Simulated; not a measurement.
Reactions of CH5GeNOSi (`[GeH3][N]=C1O[SiH2]1`).

Program: an electronic-structure code. Geometries: PBE0-D4/def2-TZVP. ΔE: electronic, gas phase. CCSD(T)/CBS adds triple-zeta CCSD(T) − MP2 to the extrapolated MP2 energy (def2 sets, frozen cores). This one scheme is used for every species. Double bonds are as drawn, so ΔE can hold a change between cis and trans. Functionals use def2-TZVPP. For Ge, Se outer-core shells are correlated without core-valence functions, which leaves a few kJ/mol of doubt a bond. Scalar relativity is left out up to krypton. Each species was taken in one conformer, which may not be the lowest.

```
                                                                  reaction  CCSD(T)/CBS(def2) (kJ/mol)
          `[GeH3]/[N]=C1\O[SiH2]1` + H₂Se → `[GeH3][SeH]` + `N=C1O[SiH2]1`                         -43
`[GeH3]/[N]=C1\O[SiH2]1` + `NC(=O)S` → `O=C(S)[NH][GeH3]` + `N=C1O[SiH2]1`                           ?
  `[GeH3]/[N]=C1\O[SiH2]1` + `NB(O)F` → `OB(F)[NH][GeH3]` + `N=C1O[SiH2]1`                           ?
     `[GeH3]/[N]=C1\O[SiH2]1` + `CC=S` → `S=C[CH2][GeH3]` + `N=C1O[SiH2]1`                          18
       `[GeH3]/[N]=C1\O[SiH2]1` + `O=CO` → `O=C[O][GeH3]` + `N=C1O[SiH2]1`                         -20
         `[GeH3]/[N]=C1\O[SiH2]1` + `C#N` → `N#[C][GeH3]` + `N=C1O[SiH2]1`                         -12
```

Fill in the missing values. (Estimate.)

The calculation gave: `[GeH3]/[N]=C1\O[SiH2]1` + `NC(=O)S` → `O=C(S)[NH][GeH3]` + `N=C1O[SiH2]1`: -14.2 kJ/mol; `[GeH3]/[N]=C1\O[SiH2]1` + `NB(O)F` → `OB(F)[NH][GeH3]` + `N=C1O[SiH2]1`: -1.8 kJ/mol.

Largest T1 diagnostic: 0.017, for `N=C1O[SiH2]1`.

Wall times of runs on species here (3 to 10 atoms): PBE0-D4/def2-TZVPP single point (14 runs), 0.3 to 5.5 s each; PBE0-D4/def2-TZVP relaxation (14 runs), 1.3 to 44 s each; CCSD(T)/def2-TZVPP single point (14 runs), 0.6 s to 4.7 min each; PBE0-D4/def2-TZVP vibrational analysis (13 runs), 3.6 s to 3.6 min each. They ran on 2 to 4 threads of various AMD EPYC, Arm Neoverse and Intel Xeon processors (where recorded). Some hosts were shared with other jobs. The program was a development build.
